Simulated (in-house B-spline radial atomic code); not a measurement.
Neutral radon is squeezed into an impenetrable sphere of radius R (the orbitals vanish at R). Method: Dirac-Hartree-Fock, average of configuration, Fermi nucleus of rms radius 5.6915 fm. Calculated with a radial B-spline atomic code at the basis-set limit.

Energies in eV above the free atom in [Xe] 4f14 5d10 6s2 6p6:

```tsv
R (bohr)	highest level (eV)	[Xe] 4f14 5d10 6s2 6p6	[Kr] 4d9 4f14 5s2 5p6 5d10 5f1 6s2 6p6	[Kr] 4d9 4f14 5s2 5p6 5d10 6s2 6p6 6f1
9.14	-10.4	0.006513	557.3	563.5
6.4	-10.1	0.401	561.6	570.6
4.65	-7.68	5.649	569.4	588
4.09	-4.99	13.65	578	603.8
3.76	-2.23	23.31	587.9	619.9
2.86	17.2	111.6	677	740.7
2.73	23.1	142.8	708.2	779.9
2.23	66.2	399.1	964.3	1083
1.81	162	1080	1647	1847
1.31	529	4422	5031	5461
```

Problem. Does [Kr] 4d9 4f14 5s2 5p6 5d10 5f1 6s2 6p6 fall below [Xe] 4f14 5d10 6s2 6p6 under compression?

Solution. No, it stays above over the whole range.

Problem. Does [Kr] 4d9 4f14 5s2 5p6 5d10 6s2 6p6 6f1 fall below [Xe] 4f14 5d10 6s2 6p6 under compression?

Solution. No, it stays above over the whole range.

The highest level is first positive in the row R = 2.86 bohr, pushed up by confinement above the zero of the free ion's potential. Each configuration is held fixed and needn't be the lowest in the sphere.

Run times: 31 timed runs behind this needed 0.84 to 1.9 s of wall time each (median 1.1 s), on one thread (processor not recorded).
